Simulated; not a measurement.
# Worked example: the step energy

An elementary step of C2H3AlCl2O2, closed shell (C₂H₃AlCl₂O₂ ([CH3][Al]([Cl])([Cl])[O][C][O]) → C₂H₃AlCl₂O₂ ([CH3][C]12[O][Al]1([Cl])([Cl])[O]2); Al–C broken or loosened, Al–O, Al–C, Al–O, C–C formed or tightened). “Start” and “end” are the PBE0-D4/def2-TZVP structures reached by relaxing down either side of its saddle point, with the molecules still in contact.

Program: an electronic-structure code. Basis: def2-TZVPP and def2-QZVPP. Cores are frozen in the correlated methods.

Energies in eV:

| quantity | end | start |
| --- | --- | --- |
| Hartree–Fock, triple zeta (X = 3) | -37783.76659 | -37782.15249 |
| Hartree–Fock, quadruple zeta (X = 4) | -37784.94053 | -37783.30874 |
| MP2 correlation, X = 3 | -33.31292 | -33.42054 |
| MP2 correlation, X = 4 | -36.15143 | -36.23854 |
| CCSD(T) correlation, X = 3 | -35.98780 | -36.02127 |

(1) Work out the step energy at the basis limit: extrapolate Hartree–Fock as E(X) = E∞ + A exp(−7.88 √X) and the MP2 correlation as E(X) = E∞ + B X^−2.97 (the exponents that Neese and Valeev fitted for def2-TZVPP and QZVPP), then add CCSD(T) − MP2 in triple zeta.

The T1 diagnostic stays at or below 0.015.

## Answers

(1) Each step is linear, so take the differences first (end − start): Hartree–Fock -1.61410 (X = 3) and -1.63179 (X = 4); MP2 correlation 0.10762 and 0.08711; CCSD(T) correlation 0.03347.
Two points give E∞ = E(4) + w [E(4) − E(3)], with w = 1/(exp(7.88 (2 − √3)) − 1) = 0.1377 for Hartree–Fock and w = 1/((4/3)^2.97 − 1) = 0.7407 for the correlation.
Hartree–Fock: -1.63179 + 0.1377 × (-0.01769) = -1.6342 eV.
MP2 correlation: 0.08711 + 0.7407 × (-0.02051) = 0.0719 eV.
CCSD(T) − MP2: 0.03347 − 0.10762 = -0.0741 eV.
Sum: -1.6342 + 0.0719 + (-0.0741) = -1.6364 eV, or -37.74 kcal/mol. Plain CCSD(T) in triple zeta gives -1.5806 eV, so the larger basis shifts the result by -0.0558 eV.

Labels in which every atom is bracketed show which atoms are joined, not bond orders.

For scale, one of the runs: CCSD(T)/def2-TZVPP, 292 basis functions, launched by `dft run in.yaml --threads 8 --pin off --events-out ev --progress --plain --max-ram 19148MiB`. Time: 4.7 min of wall clock on 8 CPU threads of an Arm Neoverse V1; the host was shared. Peak host memory: 9.2 GiB.
